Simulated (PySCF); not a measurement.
Bonds: Sn1-C4 2.156 Å, Sn1-Si8 2.571 Å. Sn1 carries H2, H3; C4 carries H5, H6, H7; Si8 carries H9, H10, H11.

Theory: KT2/pcSseg-1 (def2-TZVP on Sn) with gauge-including orbitals, coordinates at the PBE0-D3(BJ)/def2-SVP level, in PySCF (one computed conformer, no solvent, one averaged value for each set of equivalent atoms, scalar relativity only through the core potential).

Chemical shifts δ = σref − σ; 13C and 1H and 29Si vs TMS, all at this level.

```json
{"atoms": "H9/H10/H11", "nucleus": "1H", "count": "3", "δ (ppm)": "?"}
{"atoms": "C4", "nucleus": "13C", "count": "1", "δ (ppm)": "?"}
{"atoms": "H2/H3", "nucleus": "1H", "count": "2", "δ (ppm)": "4.59"}
{"atoms": "Si8", "nucleus": "29Si", "count": "1", "δ (ppm)": "-110.5"}
{"atoms": "H5/H6/H7", "nucleus": "1H", "count": "3", "δ (ppm)": "0.36"}
```

Fill in the missing shifts.

## Answers


- C4: -9.4 ppm, carbon bonded to Sn, 3 H
- H9/H10/H11: 3.58 ppm, hydrogen on a silicon bonded to Sn

Sn is described by an effective core potential, so it has no shielding of its own here; spin–orbit effects on the atoms bonded to it, which can be large, are absent, and the values of these neighbours are rough. Shifts are as computed, not scaled to solution data. Of 1211 compounds with measured shifts, 218 miss one by over three times the rms of a fit or turn the order of signals round; such compounds aren't used in these exercises.

The KT2/pcSseg-1 Sn:def2-TZVP NMR shielding run behind this (11 atoms in its input) took 15 s of wall time on one thread (processor not recorded).
